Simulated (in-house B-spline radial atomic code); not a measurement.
Inner levels of astatine as electrons are removed. A shift is the extra binding of the orbital against the neutral atom ([Xe] 4f14 5d10 6s2 6p1/2(2) 6p3/2(3)). The density at the nucleus is averaged over the nuclear charge. Computed with an all-electron radial atomic-structure program (B-spline basis): Dirac-Hartree-Fock, jj configuration that fills j = l - 1/2 first, finite nuclei.

A number in brackets counts the electrons of a j subshell.

| ion | configuration | shift of 4p1/2 (eV) | shift of 3d5/2 (eV) | shift of 2p3/2 (eV) | radius of 4p1/2 (bohr) | radius of 3d5/2 (bohr) | radius of 2p3/2 (bohr) | Σ<r²> (bohr²) | change of density at nucleus (bohr⁻³) |
| --- | --- | --- | --- | --- | --- | --- | --- | --- | --- |
| At38+ | [Kr] 4d10 4f5/2(1) | 1400.74 | 1549.65 | 1565.77 | 0.34041 | 0.15326 | 0.061302 | 3.3239 | -1702.36 |
| At39+ | [Kr] 4d10 | 1465.5 | 1630.11 | 1645.96 | 0.33876 | 0.15314 | 0.061306 | 3.1598 | -1290.99 |
| At40+ | [Kr] 4d3/2(4) 4d5/2(5) | 1529.64 | 1706.67 | 1729.4 | 0.33728 | 0.15317 | 0.061296 | 2.9811 | -750.22 |
| At41+ | [Kr] 4d3/2(4) 4d5/2(4) | 1594.36 | 1784.14 | 1813.95 | 0.33581 | 0.153 | 0.061286 | 2.8068 | -197.53 |
| At42+ | [Kr] 4d3/2(4) 4d5/2(3) | 1659.67 | 1862.5 | 1899.62 | 0.33434 | 0.15282 | 0.061275 | 2.6366 | 367.29 |
| At43+ | [Kr] 4d3/2(4) 4d5/2(2) | 1725.56 | 1941.76 | 1986.41 | 0.33288 | 0.15264 | 0.061265 | 2.4706 | 944.2 |
| At44+ | [Kr] 4d3/2(4) 4d5/2(1) | 1792.04 | 2021.91 | 2074.31 | 0.33142 | 0.15245 | 0.061253 | 2.3084 | 1533.24 |
| At45+ | [Kr] 4d3/2(4) | 1859.11 | 2102.94 | 2163.32 | 0.32997 | 0.15226 | 0.061242 | 2.1501 | 2134.42 |
| At46+ | [Kr] 4d3/2(3) | 1921.74 | 2187.57 | 2256.51 | 0.32856 | 0.15203 | 0.06123 | 2.0001 | 2786.45 |
| At47+ | [Kr] 4d3/2(2) | 1984.9 | 2273.11 | 2350.87 | 0.32715 | 0.1518 | 0.061218 | 1.8536 | 3451.31 |
| At48+ | [Kr] 4d3/2(1) | 2048.61 | 2359.58 | 2446.39 | 0.32576 | 0.15156 | 0.061206 | 1.7105 | 4129.02 |
| At49+ | [Ar] 3d10 4s2 4p6 | 2112.85 | 2446.97 | 2543.08 | 0.32437 | 0.15132 | 0.061193 | 1.5707 | 4819.81 |
| At50+ | [Ar] 3d10 4s2 4p1/2(2) 4p3/2(3) | 2180.5 | 2531.15 | 2636.06 | 0.323 | 0.15111 | 0.061183 | 1.4255 | 5592.12 |
| At51+ | [Ar] 3d10 4s2 4p1/2(2) 4p3/2(2) | 2248.63 | 2616.02 | 2729.93 | 0.32164 | 0.15091 | 0.061172 | 1.283 | 6376.36 |

Timing: 15 timed runs behind this took 0.35 to 1.5 s of wall time each (median 0.55 s), on one thread (processor not recorded).
